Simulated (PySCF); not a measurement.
Os(Cp)2 (C10H10Os), SMILES [Os+2].c1c[cH-]cc1.c1cc[cH-]c1 (of its parts, which are bonded in the computed structure), neutral, multiplicity 1. Atoms are numbered in the order given.

```xyz
21

Os     0.0000     0.0000     0.0000
C      0.3796     1.1684     1.8278
C      1.2285     0.0000     1.8278
C      0.3796    -1.1684     1.8278
C     -0.9939    -0.7221     1.8278
C     -0.9939     0.7221     1.8278
H      0.7184     2.2109     1.8468
H      2.3247     0.0000     1.8468
H      0.7184    -2.2109     1.8468
H     -1.8807    -1.3664     1.8468
H     -1.8807     1.3664     1.8468
C      0.3796    -1.1684    -1.8278
C      1.2285     0.0000    -1.8278
C      0.3796     1.1684    -1.8278
C     -0.9939     0.7221    -1.8278
C     -0.9939    -0.7221    -1.8278
H      0.7184    -2.2109    -1.8468
H      2.3247     0.0000    -1.8468
H      0.7184     2.2109    -1.8468
H     -1.8807     1.3664    -1.8468
H     -1.8807    -1.3664    -1.8468
```

Coordinates come from a PBE-D3(BJ)/def2-SVP optimisation. The spin state was assumed, not searched. The isomer is the one that the SMILES or the coordinates give; other isomers of the formula were not compared. The def2 effective core potentials stand for the cores of Os; spin–orbit coupling is left out.

All values below come from PBE-D3(BJ)/def2-SVP (PySCF 2.14.0).

Frequencies are harmonic and unscaled.

Modes within 1.5 cm⁻¹ of each other (mostly degenerate sets) share a row, with their intensities summed.

```
mode   ν (cm⁻¹)  IR (km/mol)  moving atoms (share of kinetic energy)
-----  --------  -----------  --------------------------------------
1            39          0.0                          C 77 %, H 23 %
2–3         142         10.0                 C 63 %, Os 22 %, H 15 %
4           332         10.7                         C 52 %, Os 40 %
5           344          0.0                          C 88 %, H 12 %
6–7         393          0.0                          C 87 %, H 13 %
8–9         413         26.7                         C 74 %, Os 18 %
10–11       570          0.0                          C 86 %, H 14 %
12–13       574          0.0                          C 86 %, H 14 %
14–15       779          0.0                          C 78 %, H 22 %
16–17       785          0.0                          H 85 %, C 15 %
18          798         42.2                          H 89 %, C 11 %
19          808          0.0                          H 88 %, C 12 %
20–21       813          0.0                          C 82 %, H 18 %
22–23       831          1.9                          H 83 %, C 17 %
24–25       857          0.0                          H 75 %, C 25 %
26–27       870          0.0                          H 81 %, C 19 %
28–29       972          0.0                          H 67 %, C 33 %
30–31       984         35.8                          H 69 %, C 31 %
32–33      1021          0.0                          H 88 %, C 12 %
34–35      1030          0.0                          H 88 %, C 12 %
36         1097          0.0                          C 90 %, H 10 %
37         1100         36.0                          C 90 %, H 10 %
38–39      1219          0.0                          H 77 %, C 23 %
40–41      1353          0.0                           C 91 %, H 9 %
42–43      1376          0.0                                  C 92 %
44–45      1392          0.0                          C 67 %, H 33 %
46–47      1394          9.1                          C 69 %, H 31 %
48–51      3169          0.0                           H 92 %, C 8 %
52–55      3181         12.8                           H 91 %, C 9 %
56–57      3190          2.5                          H 90 %, C 10 %
```
